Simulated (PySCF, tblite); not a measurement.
Isomers of C8H7P. Calculated harmonic vibrations of the isolated species, GFN2-xTB (tblite), most abundant isotopes, no scaling. The method is semi-empirical: single wavenumbers can be off by several per cent or more. Modes of hydrogen on phosphorus can be 10 to 20 % off. One conformer each.

Electronic energies: PBE0/pcSseg-1 single points on the GFN2-xTB geometries (PySCF, gas phase).

```tsv
SMILES	electronic energy, lowest = 0 (kJ/mol)
C#Cc1cpccc1C	177.6
c1ccc2[pH]ccc2c1	0.0
Cc1ccccc1C#P	70.2
C1=CP1c1ccccc1	172.8
C#CCP(C#C)C#CC	536.0
C1=C(c2ccccc2)P1	155.4
P#CCc1ccccc1	101.1
```

How do GFN2-xTB zero-point energies change the relative energies?

```json
{"SMILES": "c1ccc2[pH]ccc2c1", "ZPE (kJ/mol)": "311.1", "of it from modes above 1550 cm⁻¹": "142.9", "electronic (kJ/mol)": "0.0", "with ZPE, lowest = 0 (kJ/mol)": "0.0", "lowest mode (cm⁻¹)": "153", "rings": "2"}
{"SMILES": "Cc1ccccc1C#P", "ZPE (kJ/mol)": "316.6", "of it from modes above 1550 cm⁻¹": "157.0", "electronic (kJ/mol)": "70.2", "with ZPE, lowest = 0 (kJ/mol)": "75.7", "lowest mode (cm⁻¹)": "87", "rings": "1"}
{"SMILES": "P#CCc1ccccc1", "ZPE (kJ/mol)": "317.4", "of it from modes above 1550 cm⁻¹": "156.6", "electronic (kJ/mol)": "101.1", "with ZPE, lowest = 0 (kJ/mol)": "107.4", "lowest mode (cm⁻¹)": "8", "rings": "1"}
{"SMILES": "C1=C(c2ccccc2)P1", "ZPE (kJ/mol)": "305.2", "of it from modes above 1550 cm⁻¹": "152.9", "electronic (kJ/mol)": "155.4", "with ZPE, lowest = 0 (kJ/mol)": "149.5", "lowest mode (cm⁻¹)": "48", "rings": "2"}
{"SMILES": "C1=CP1c1ccccc1", "ZPE (kJ/mol)": "308.3", "of it from modes above 1550 cm⁻¹": "158.5", "electronic (kJ/mol)": "172.8", "with ZPE, lowest = 0 (kJ/mol)": "170.0", "lowest mode (cm⁻¹)": "25", "rings": "2"}
{"SMILES": "C#Cc1cpccc1C", "ZPE (kJ/mol)": "308.6", "of it from modes above 1550 cm⁻¹": "142.5", "electronic (kJ/mol)": "177.6", "with ZPE, lowest = 0 (kJ/mol)": "175.1", "lowest mode (cm⁻¹)": "87", "rings": "1"}
{"SMILES": "C#CCP(C#C)C#CC", "ZPE (kJ/mol)": "291.4", "of it from modes above 1550 cm⁻¹": "170.0", "electronic (kJ/mol)": "536.0", "with ZPE, lowest = 0 (kJ/mol)": "516.2", "lowest mode (cm⁻¹)": "17i", "rings": "0"}
```

The zero-point energies span 26.0 kJ/mol, from `C#CCP(C#C)C#CC` to `P#CCc1ccccc1`. Slightly imaginary modes are left out of the zero-point energy: `C#CCP(C#C)C#CC` 17.3i cm⁻¹. The order is unchanged.

And how do the electronic energies of GFN2-xTB itself compare?

`c1ccc2[pH]ccc2c1` 0.0; `Cc1ccccc1C#P` 78.7; `P#CCc1ccccc1` 112.9; `C1=C(c2ccccc2)P1` 169.9; `C1=CP1c1ccccc1` 210.5; `C#Cc1cpccc1C` 169.7; `C#CCP(C#C)C#CC` 489.7 kJ/mol, lowest = 0. Against the energies above, taken from the same isomer `c1ccc2[pH]ccc2c1`, the largest difference is 46.3 kJ/mol.

What do entropy and thermal enthalpy add at 298.15 K and 1 bar (rigid rotor, harmonic oscillator, one conformer each)?

```
          SMILES  point group  symmetry number  S (J/(mol K))  H − H(0) (kJ/mol)  ZPE + H − H(0) − TS (kJ/mol)
c1ccc2[pH]ccc2c1           C1                1          350.0              21.36                         228.1
    Cc1ccccc1C#P           Cs                1          384.9              24.94                         226.8
C1=C(c2ccccc2)P1           C1                1          378.9              24.01                         216.2
    C#Cc1cpccc1C           Cs                1          389.8              26.35                         218.8
```

Not tabulated: `P#CCc1ccccc1` (lowest mode only 8 cm⁻¹); `C1=CP1c1ccccc1` (lowest mode only 25 cm⁻¹); `C#CCP(C#C)C#CC` (lowest mode only 17i cm⁻¹).

Wall time of the runs with 16 atoms in the input, where recorded: PBE0/pcSseg-1 NMR shielding in PySCF (7 runs), 30 to 82 s each. They ran on one thread of various Arm Neoverse and Intel Xeon processors (where recorded). The times give a sense of scale. Some hosts were shared with other jobs.
